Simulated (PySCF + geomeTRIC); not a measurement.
Method: PBE0-D4/def2-TZVP (PySCF + geomeTRIC). In this run the bonds changed from the drawn structure C1=[SiH][SiH]=C1. fastk is a local helper that only speeds up exchange builds. No frequencies were computed at this level; a stability line speaks of the orbitals, not of the geometry.

```python
import json, numpy as np
from pyscf import gto, dft
from fastk import lowrank_exchange
atoms = """
C      0.474462    -0.804103    -0.153744
Si     1.236446     0.900912    -0.104291
Si    -1.069769     1.285824    -0.481862
C     -0.848443    -0.591075    -0.200218
H      0.932799    -1.781557    -0.049785
H      2.575988     0.651957     0.515072
H     -1.561926     1.666603     0.895658
H     -1.580519    -1.391833    -0.168800
"""
def scf(charge, spin, dm0=None):
    mol = gto.M(atom=atoms, basis='def2-tzvp', ecp={}, charge=charge, spin=spin, verbose=3, max_memory=3780)
    mf = dft.KS(mol, xc='pbe0').density_fit(auxbasis="def2-universal-jkfit")
    mf.disp = 'd4'
    mf.grids.level = 3
    mf.conv_tol = 1e-8
    mf.max_cycle = 60
    mf.kernel(dm0)
    if not mf.converged:
        mf = mf.newton().run(mf.mo_coeff, mf.mo_occ).undo_soscf()
    return mf
mf = scf(0, 0)
from pyscf.geomopt.geometric_solver import kernel as optimize
path = []
done, mol = optimize(mf, maxsteps=80, assert_convergence=False, callback=lambda env: path.append((env["energy"], bool(env["g_scanner"].converged))))
res = dict(converged=bool(done and path[-1][1]), energy=path[-1][0], path=[e for e, c in path], xyz=mol.atom_coords(unit="Angstrom").tolist(), nao=mol.nao)
json.dump(res, open("result.json", "w"))
```

Output:

```
converged SCF energy = -657.163446175612
Geometry optimization cycle 1
converged SCF energy = -657.1634461776
cycle 1: E = -657.163446178  dE = -657.163  norm(grad) = 0.068925
Geometry optimization cycle 2
converged SCF energy = -657.177804956363
cycle 2: E = -657.177804956  dE = -0.0143588  norm(grad) = 0.051126
Geometry optimization cycle 3
converged SCF energy = -657.189468029207
cycle 3: E = -657.189468029  dE = -0.0116631  norm(grad) = 0.0236474
Geometry optimization cycle 4
converged SCF energy = -657.195820368375
cycle 4: E = -657.195820368  dE = -0.00635234  norm(grad) = 0.0309905
Geometry optimization cycle 5
converged SCF energy = -657.197988202974
cycle 5: E = -657.197988203  dE = -0.00216783  norm(grad) = 0.024468
Geometry optimization cycle 6
converged SCF energy = -657.199113479231
cycle 6: E = -657.199113479  dE = -0.00112528  norm(grad) = 0.0203909
Geometry optimization cycle 7
converged SCF energy = -657.199959528579
cycle 7: E = -657.199959529  dE = -0.000846049  norm(grad) = 0.00612562
Geometry optimization cycle 8
converged SCF energy = -657.200244348584
cycle 8: E = -657.200244349  dE = -0.00028482  norm(grad) = 0.00511284
Geometry optimization cycle 9
converged SCF energy = -657.200376790125
cycle 9: E = -657.20037679  dE = -0.000132442  norm(grad) = 0.00252003
Geometry optimization cycle 10
converged SCF energy = -657.20039331151
cycle 10: E = -657.200393312  dE = -1.65214e-05  norm(grad) = 0.000816881
Geometry optimization cycle 11
converged SCF energy = -657.20039504972
cycle 11: E = -657.20039505  dE = -1.73821e-06  norm(grad) = 0.000355975
Geometry optimization cycle 12
converged SCF energy = -657.200395469041
cycle 12: E = -657.200395469  dE = -4.19321e-07  norm(grad) = 0.000144974
<class 'geometric.internal.Distance'> : 8
<class 'geometric.internal.Angle'> : 8
<class 'geometric.internal.LinearAngle'> : 2
<class 'geometric.internal.OutOfPlane'> : 3
<class 'geometric.internal.Dihedral'> : 14
<class 'geometric.internal.TranslationX'> : 1
<class 'geometric.internal.TranslationY'> : 1
<class 'geometric.internal.TranslationZ'> : 1
<class 'geometric.internal.RotationA'> : 1
<class 'geometric.internal.RotationB'> : 1
<class 'geometric.internal.RotationC'> : 1
Step    0 : Gradient = 2.437e-02/4.107e-02 (rms/max) Energy = -657.1634461776
Step    1 : Displace = 9.962e-02/1.264e-01 (rms/max) Trust = 1.000e-01 (=) Grad = 1.808e-02/3.423e-02 (rms/max) E (change) = -657.1778049564 (-1.436e-02) Quality = 0.940
Step    2 : Displace = 1.394e-01/1.956e-01 (rms/max) Trust = 1.414e-01 (+) Grad = 8.361e-03/1.329e-02 (rms/max) E (change) = -657.1894680292 (-1.166e-02) Quality = 1.100
Step    3 : Displace = 1.803e-01/2.834e-01 (rms/max) Trust = 2.000e-01 (+) Grad = 1.096e-02/1.960e-02 (rms/max) E (change) = -657.1958203684 (-6.352e-03) Quality = 1.388
Step    4 : Displace = 1.163e-01/2.005e-01 (rms/max) Trust = 2.828e-01 (+) Grad = 8.651e-03/1.849e-02 (rms/max) E (change) = -657.1979882030 (-2.168e-03) Quality = 0.878
Step    5 : Displace = 5.909e-02/8.448e-02 (rms/max) Trust = 3.000e-01 (+) Grad = 7.209e-03/1.549e-02 (rms/max) E (change) = -657.1991134792 (-1.125e-03) Quality = 0.513
Step    6 : Displace = 2.075e-02/2.498e-02 (rms/max) Trust = 3.000e-01 (=) Grad = 2.166e-03/3.110e-03 (rms/max) E (change) = -657.1999595286 (-8.460e-04) Quality = 1.193
Step    7 : Displace = 2.547e-02/4.757e-02 (rms/max) Trust = 3.000e-01 (=) Grad = 1.808e-03/4.004e-03 (rms/max) E (change) = -657.2002443486 (-2.848e-04) Quality = 1.363
Step    8 : Displace = 1.773e-02/3.520e-02 (rms/max) Trust = 3.000e-01 (=) Grad = 8.910e-04/1.587e-03 (rms/max) E (change) = -657.2003767901 (-1.324e-04) Quality = 1.210
Step    9 : Displace = 3.805e-03/6.675e-03 (rms/max) Trust = 3.000e-01 (=) Grad = 2.888e-04/5.694e-04 (rms/max) E (change) = -657.2003933115 (-1.652e-05) Quality = 1.169
Step   10 : Displace = 1.045e-03/1.579e-03 (rms/max) Trust = 3.000e-01 (=) Grad = 1.259e-04/2.605e-04 (rms/max) E (change) = -657.2003950497 (-1.738e-06) Quality = 1.297
Step   11 : Displace = 6.409e-04/8.982e-04 (rms/max) Trust = 3.000e-01 (=) Grad = 5.126e-05/1.116e-04 (rms/max) E (change) = -657.2003954690 (-4.193e-07) Quality = 1.244
Converged! =D
```

Cost: roughly 3 core-minutes.
